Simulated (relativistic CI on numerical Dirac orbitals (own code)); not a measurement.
## Energy levels of Bh⁴¹⁺

Calculated at this level of theory: Dirac-Coulomb-Breit CI, orbitals from a KLI potential per configuration, model QED (radiative potential, 1s self-energy scaled to tabulated hydrogen-like ionisation energies), unscaled Slater integrals (own radial code, finite nucleus).

Configurations in the expansion (outside the closed core [Kr] 4d10): 4f¹⁴5s²5p⁴, 4f¹⁴5s5p⁵, 4f¹⁴5s²5p³5d, 4f¹⁴5p⁶, 4f¹⁴5s²5p³5f, 4f¹⁴5s5p⁴5d, 4f¹⁴5s²5p³5g, 4f¹⁴5s5p⁴5f, 4f¹⁴5s²5p²5d5f, 4f¹⁴5s5p⁴5g, 4f¹³5s²5p⁵, 4f¹⁴5p⁵5d, 4f¹⁴5s²5p³6s, 4f¹⁴5s5p³5d², 4f¹⁴5s²5p³6p, 4f¹⁴5p⁵5f, 4f¹⁴5s²5p²5f6s, 4f¹⁴5p⁵6s, 4f¹⁴5s5p³5d6s, 4f¹⁴5s5p⁴6s, 4f¹⁴5s²5p³6d, 4f¹³5s²5p⁴5d, 4f¹⁴5s²5p²5d², 4f¹⁴5s²5p5d³, 4f¹⁴5s²5p5d²5f, 4f¹⁴5s5p²5d³, 4f¹⁴5s²5p5d²5g, 4f¹⁴5s5p²5d²5f, 4f¹⁴5p⁴5d², 4f¹⁴5p³5d³, 4f¹⁴5p³5d²5f, 4f¹⁴5p³5d²5g, 4f¹⁴5s²5p²6s², 4f¹⁴5s²5p5d6s², 4f¹⁴5s²5p5f6s², 4f¹⁴5s5p²5d6s², 4f¹⁴5s²5p5g6s², 4f¹⁴5s5p²5f6s². Double excitations out of closed p, d and f shells are left out; levels of such configurations are missing from the list, as are those of other unlisted configurations, and high levels can miss mixing partners. These lack a partner that the ground configuration has and come out too high: 4f¹³5s²5p⁴5d, 4f¹⁴5s5p⁴5g, 4f¹⁴5s²5p³6s, 4f¹⁴5s²5p³6p, 4f¹⁴5s5p⁴6s.

The lowest level is 4f¹⁴5s²5p⁴ ³P2, with 68 % of that term; Hund's rules for 4f¹⁴5s²5p⁴ give ³P with J = 2, in agreement.

```
No.  Configuration  Term  J   E (eV)   %  Lifetime (s)      jj configuration (%)
  1     4f¹⁴5s²5p⁴    ³P  2    0.000  68                           5p3/2^2 (100)
  2     4f¹⁴5s²5p⁴    ¹S  0    7.626  65      1.40e-01              5p3/2^2 (99)
  3   4f¹⁴5s²5p³5d   ³D°  2  150.588  32      3.47e-11          5p3/2 5d3/2 (99)
  4   4f¹⁴5s²5p³5d   ³P°  0  152.824  63      5.64e+00          5p3/2 5d3/2 (99)
  5   4f¹⁴5s²5p³5d   ³D°  1  153.782  33      1.37e-11          5p3/2 5d3/2 (99)
  6   4f¹⁴5s²5p³5d   ³F°  3  153.930  28      2.23e-10          5p3/2 5d3/2 (98)
  7   4f¹⁴5s²5p³5d   ³F°  4  184.589  51      5.31e-06         5p3/2 5d5/2 (100)
  8   4f¹⁴5s²5p³5d   ³D°  2  188.541  34      2.47e-12          5p3/2 5d5/2 (98)
  9     4f¹⁴5s²5p⁴    ³P  1  191.063  99      1.24e-08        5p1/2 5p3/2^3 (99)
 10     4f¹⁴5s²5p⁴    ¹D  2  194.521  67      1.71e-08        5p1/2 5p3/2^3 (99)
 11   4f¹⁴5s²5p³5d   ³D°  3  197.545  44      8.02e-13          5p3/2 5d5/2 (97)
 12   4f¹⁴5s²5p³5d   ³D°  1  200.423  34      1.32e-12          5p3/2 5d5/2 (98)
 13      4f¹⁴5s5p⁵   ³P°  2  294.932  94      7.01e-13           5s 5p3/2^3 (94)
 14  4f¹⁴5s²5p²5d²    ³F  2  305.178  40      1.13e-11      5p1/2^2 5d3/2^2 (99)
 15      4f¹⁴5s5p⁵   ¹P°  1  305.723  55      3.54e-13           5s 5p3/2^3 (90)
 16  4f¹⁴5s²5p²5d²    ³P  0  313.183  58      8.70e-12      5p1/2^2 5d3/2^2 (99)
 17   4f¹⁴5s²5p³5d   ³F°  2  337.832  44      6.22e-11  5p1/2 5p3/2^2 5d3/2 (98)
 18   4f¹⁴5s²5p³5d   ³D°  1  337.877  44      3.93e-12  5p1/2 5p3/2^2 5d3/2 (97)
 19   4f¹⁴5s²5p³5d   ⁵D°  0  338.618  54      1.70e-11  5p1/2 5p3/2^2 5d3/2 (98)
 20   4f¹⁴5s²5p³5d   ³G°  3  341.020  34      1.35e-11  5p1/2 5p3/2^2 5d3/2 (97)
 21  4f¹⁴5s²5p²5d²    ³F  3  342.748  32      1.81e-12  5p1/2^2 5d3/2 5d5/2 (97)
 22   4f¹⁴5s²5p³5d   ³G°  4  344.071  50      3.81e-08  5p1/2 5p3/2^2 5d3/2 (99)
 23  4f¹⁴5s²5p²5d²    ¹G  4  345.683  24      2.52e-12  5p1/2^2 5d3/2 5d5/2 (92)
 24  4f¹⁴5s²5p²5d²    ³P  2  346.092  22      1.56e-12  5p1/2^2 5d3/2 5d5/2 (97)
 25  4f¹⁴5s²5p²5d²    ³P  1  347.878  37      1.38e-12  5p1/2^2 5d3/2 5d5/2 (99)
 26   4f¹⁴5s²5p³5d   ³F°  2  349.000  66      2.75e-12  5p1/2 5p3/2^2 5d3/2 (97)
 27   4f¹⁴5s²5p³5d   ³D°  3  355.007  39      1.87e-13  5p1/2 5p3/2^2 5d3/2 (97)
 28   4f¹⁴5s²5p³5d   ³P°  2  355.807  32      1.73e-13  5p1/2 5p3/2^2 5d3/2 (95)
 29   4f¹⁴5s²5p³5d   ³P°  1  356.747  38      1.48e-13  5p1/2 5p3/2^2 5d3/2 (93)
 30   4f¹⁴5s²5p³5d   ³D°  1  363.214  46      1.71e-13  5p1/2 5p3/2^2 5d3/2 (95)
 31   4f¹⁴5s²5p³5d   ³D°  3  370.806  54      3.83e-11  5p1/2 5p3/2^2 5d5/2 (99)
 32   4f¹⁴5s²5p³5d   ⁵D°  4  370.879  53      1.71e-08  5p1/2 5p3/2^2 5d5/2 (99)
 33   4f¹⁴5s²5p³5d   ³F°  4  375.423  71      3.54e-08  5p1/2 5p3/2^2 5d5/2 (99)
 34   4f¹⁴5s²5p³5d   ³G°  5  376.598  99      3.72e-08  5p1/2 5p3/2^2 5d5/2 (99)
 35   4f¹⁴5s²5p³5f    ³G  3  377.274  31      8.92e-13          5p3/2 5f5/2 (95)
 36   4f¹⁴5s²5p³5d   ³D°  1  377.789  44      2.96e-12  5p1/2 5p3/2^2 5d5/2 (96)
 37   4f¹⁴5s²5p³5d   ¹S°  0  378.396  52      3.64e-12  5p1/2 5p3/2^2 5d5/2 (97)
 38  4f¹⁴5s²5p²5d²    ³F  4  378.887  26      1.64e-12      5p1/2^2 5d5/2^2 (74)
 39   4f¹⁴5s²5p³5f    ³F  2  379.625  36      9.76e-13          5p3/2 5f5/2 (83)
 40   4f¹⁴5s²5p³5f    ³D  1  381.565  57      9.62e-13          5p3/2 5f5/2 (98)
 41   4f¹⁴5s²5p³5f    ³G  4  382.730  28      6.78e-13          5p3/2 5f5/2 (74)
 42   4f¹⁴5s²5p³5d   ³D°  2  383.627  42      6.51e-11  5p1/2 5p3/2^2 5d5/2 (99)
 43  4f¹⁴5s²5p²5d²    ³P  2  385.747  15      8.30e-13      5p1/2^2 5d5/2^2 (69)
 44   4f¹⁴5s²5p³5d   ¹F°  3  386.091  37      1.34e-09  5p1/2 5p3/2^2 5d5/2 (99)
 45     4f¹⁴5s²5p⁴    ³P  0  388.544  64      2.08e-09              5p3/2^4 (99)
```

Energies count from the lowest computed level; ° marks odd parity; lifetimes are radiative, by E1, M1, E2, M2, E3 decay to levels of this space only. Filled j subshells are mostly left out of the jj labels.

The mean weight of the leading LS term, summed over parents, in these 45 levels is 48 %, and that of the leading jj configuration (from the same eigenvectors) 95 %, so jj coupling describes them better and the LS labels are nominal.

At this charge energies of transitions that change n are usually good to better than 1 %, and those within a shell (Δn = 0) to a few per cent.

LS names give the leading component of a level, which can be under half, so a name can repeat, a term be missing and a line seem to break the LS rules.

Cost: the calculation behind this needed 19 s of wall time on one thread of Arm Neoverse V2. The host was shared with other jobs, which can slow a run.
